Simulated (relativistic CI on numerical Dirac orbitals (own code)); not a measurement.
## Inner-shell lines of Te XVII

Computed by Dirac-Coulomb-Breit CI, orbitals from a KLI potential per configuration, QED by a radiative potential, valence Slater integrals scaled by 0.9 (own radial code, finite nucleus).

CI space (outside the closed core [Ne] 3s2 3d10 4s2 4p6): 3p⁶, 3p⁵4d, 3p⁵5s, 3p⁵5d. Levels of other configurations are missing.

The table holds the strongest lines. The upper levels have an inner-shell vacancy. Auger decay, open to those above the ionisation limit, is not computed, and radiative decays to configurations outside the model are missing too. Absolute energies can be off by a few tenths of a per cent, so close lines can change order. LS names give the leading component, which can be well under half, for lower levels too. Brackets number the levels in order of energy.

| E (eV) | Upper | Lower | A (s⁻¹) | gA (s⁻¹) |
| --- | --- | --- | --- | --- |
| 830.88 | 3p⁵4d ³P°1 [3] | 3p⁶ ¹S0 [1] | 1.61e+10 | 4.83e+10 |
| 834.81 | 3p⁵4d ¹P°1 [8] | 3p⁶ ¹S0 [1] | 7.44e+12 | 2.23e+13 |
| 885.19 | 3p⁵4d ³D°1 [11] | 3p⁶ ¹S0 [1] | 3.43e+12 | 1.03e+13 |
| 950.26 | 3p⁵5s ¹P°1 [15] | 3p⁶ ¹S0 [1] | 5.89e+11 | 1.77e+12 |
| 1002.49 | 3p⁵5s ³P°1 [17] | 3p⁶ ¹S0 [1] | 3.67e+11 | 1.10e+12 |
| 1007.24 | 3p⁵5d ³P°1 [19] | 3p⁶ ¹S0 [1] | 2.02e+09 | 6.05e+09 |
| 1008.52 | 3p⁵5d ¹P°1 [24] | 3p⁶ ¹S0 [1] | 3.23e+12 | 9.70e+12 |
| 1060.29 | 3p⁵5d ³D°1 [27] | 3p⁶ ¹S0 [1] | 1.57e+12 | 4.72e+12 |

Cost: the calculation behind this took 0.2 s of wall time on one thread (processor not recorded).
